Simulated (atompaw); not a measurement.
## Logarithmic derivatives: Rn, PAW (atompaw)

atompaw 4.2.0.5 input, output lines left out:

```
Rn 86
GGA-PBESOL scalarrelativistic loggrid 2001 logderivrange -5 5 251
6 6 5 4 0 0
0 0 0
c
c
c
c
c
v
c
c
c
c
v
c
c
v
c
2
1.80 1.55 1.50 1.75
y
-1
n
y
3.5
n
y
-2.1
n
custom polynom vanderbiltortho sinc
3 0 vpsmatchnc
1.80
1.80
1.80
1.80
1.20
1.20
```

The phase is arctan(r·u′/u) with u = r·R(r), unwrapped; energies in Ry, scanned from -5 to 5 Ry. A pole is an energy at which the radial function vanishes at the test radius. The pseudo phase is shifted by a multiple of π to meet the all-electron one at the reference energy, and phase errors are pseudo minus all-electron; the curves can meet again beyond the range given. Levels narrower than the energy grid can be missing from the lists of poles.

```csv
channel,radius (bohr),reference energy (Ry),"poles, all-electron","poles, pseudo",unbroken range about the reference energy with phases within 0.05 rad,phase error 1 Ry above the reference energy (rad)
s,1.80,-1.61,3.35,3.31,the whole range,+0.000
p,1.80,-0.57,none,none,the whole range,-0.001
d,1.80,-3.40,-2.73,-2.73,the whole range,-0.000
```

Note: ghost states, extra bound levels that the all-electron valence spectrum of the same l lacks: s at -646.9 eV, p at -173.6 eV. A true bound ghost makes a file unfit for plane-wave use.

Phases in the s channel:

| E (Ry) | all-electron | pseudo |
| --- | --- | --- |
| -5.00 | 1.168 | 1.167 |
| -4.52 | 1.116 | 1.116 |
| -4.04 | 1.044 | 1.044 |
| -3.56 | 0.938 | 0.938 |
| -3.08 | 0.772 | 0.772 |
| -2.60 | 0.495 | 0.495 |
| -2.12 | 0.052 | 0.052 |
| -1.64 | -0.469 | -0.469 |
| -1.16 | -0.857 | -0.857 |
| -0.68 | -1.092 | -1.092 |
| -0.20 | -1.236 | -1.236 |
| 0.28 | -1.330 | -1.330 |
| 0.76 | -1.396 | -1.396 |
| 1.24 | -1.445 | -1.445 |
| 1.72 | -1.483 | -1.483 |
| 2.20 | -1.514 | -1.515 |
| 2.68 | -1.540 | -1.541 |
| 3.16 | -1.562 | -1.564 |
| 3.64 | -1.583 | -1.585 |
| 4.12 | -1.601 | -1.604 |
| 4.60 | -1.618 | -1.623 |

Cost: the atompaw run behind this took 6.3 s of wall time on one thread (processor not recorded).
